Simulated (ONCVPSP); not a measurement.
## How hard is this francium (Fr) ONCV potential?

- Element: Fr (Z = 87)
- Generator: ONCVPSP 4.0.1
- Type: optimised norm-conserving Vanderbilt (ONCV)
- Functional: PBE
- Relativity: scalar-relativistic
- Frozen core: [Rn]
- Valence charge: 1
- Reference configuration: 7s1
- Partial waves: 7s: rc 4.00 bohr, ncon 5, nbas 9, qcut 1.5 1/bohr, 3 projectors, debl 2.7 Ha; p scattering state at 0.11 Ha: rc 4.15 bohr, ncon 3, nbas 7, qcut 2.1 1/bohr, 2 projectors, debl 1.4 Ha; d scattering state at 0.29 Ha: rc 3.35 bohr, ncon 4, nbas 8, qcut 2.8 1/bohr, 2 projectors, debl 3.4 Ha; f scattering state at 0.24 Ha: rc 4.30 bohr, ncon 4, nbas 8, qcut 2.9 1/bohr, 2 projectors, debl 3.2 Ha
- Local potential: polynomial inside 2.60 bohr (lpopt 5, dvloc0 -1 Ha)
- Core correction: Teter function, fcfact 1.5, rcfact 1.45

In the d channel the program set the typed energies aside and used 0.050, 3.450 Ha.

Q: For each optimised wave give the share of its norm inside rc, the residual kinetic energy above qcut (Ha) and the cutoffs (Ha) for errors of 10, 1, 0.1 and 0.01 mHa per electron.

A:

```csv
wave,norm inside rc,residual KE,10 mHa,1 mHa,0.1 mHa,0.01 mHa
7s,0.227,4.0e-04,0.3,0.9,4.2,13.0
s projector 2,0.182,7.7e-01,6.4,13.3,15.8,17.6
s projector 3,0.151,1.2e+00,17.8,24.1,27.7,36.5
p projector 1,0.287,5.1e-04,0.6,1.9,8.7,18.2
p projector 2,0.175,2.8e-02,4.6,14.1,27.7,65.0
d projector 1,0.448,2.5e-05,1.9,2.8,3.6,4.4
d projector 2,0.165,3.7e-01,6.0,7.3,13.4,21.6
f projector 1,0.420,7.3e-04,3.2,4.2,12.7,15.4
f projector 2,0.190,5.3e-02,4.6,5.9,8.2,17.1
```

The occupied waves need 0.9 Ha and 4.2 Ha for 1 and 0.1 mHa. The cutoffs count occupied waves only; projector 3 of the s channel, the hardest unoccupied one, needs 24 Ha at the loose tolerance. Note: no bound ghost flagged; GHOST(+) flagged for p at 6.1 eV, s at 59.0 eV, s at 154.1 eV.

The ONCVPSP run behind this took 4.9 s (wall time) on one thread (processor not recorded).
